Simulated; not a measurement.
Species: Rf II. Configuration: [Rn] 5f13 6d1 7s2 7p1 (not the ground configuration). Method: Dirac Kohn-Sham, PBE, spin-unpolarised, spherical densities, finite nucleus; open shells are shared between the two j in proportion to 2j + 1; Fermi nuclear charge, rms radius 5.95 fm (estimated from 0.836 A^(1/3) + 0.57 fm); computed with a radial shooting solver on a logarithmic mesh with Libxc functionals.

Unscreened Slater integrals over Kohn-Sham orbitals (eV). Large and small components are both included.

integral          value
F0(7p3/2,7p3/2)  5.9523
F2(7p3/2,7p3/2)  3.2682
F0(7p3/2,7p1/2)  6.4322
G2(7p3/2,7p1/2)  3.2005
F0(7p3/2,6d5/2)  7.1235
F2(7p3/2,6d5/2)  2.6753
G1(7p3/2,6d5/2)  1.5456
G3(7p3/2,6d5/2)  1.1817
F0(7p3/2,6d3/2)  7.1942
F2(7p3/2,6d3/2)  2.5382
G1(7p3/2,6d3/2)  1.2621
G3(7p3/2,6d3/2)  1.0084
F0(7p1/2,7p1/2)  7.1232
F0(7p1/2,6d5/2)  8.2346
G3(7p1/2,6d5/2)  2.1057
F0(7p1/2,6d3/2)  8.3480
G1(7p1/2,6d3/2)  2.6472
F0(6d5/2,6d5/2)  10.890
F2(6d5/2,6d5/2)  5.7207
F4(6d5/2,6d5/2)  3.7840
F0(6d5/2,6d3/2)  11.222
F2(6d5/2,6d3/2)  5.8833
G2(6d5/2,6d3/2)  5.8617
G4(6d5/2,6d3/2)  3.8822
F0(6d3/2,6d3/2)  11.593
F2(6d3/2,6d3/2)  6.1010

Cost: the calculation behind this needed 0.32 s of wall time on one thread (processor not recorded).
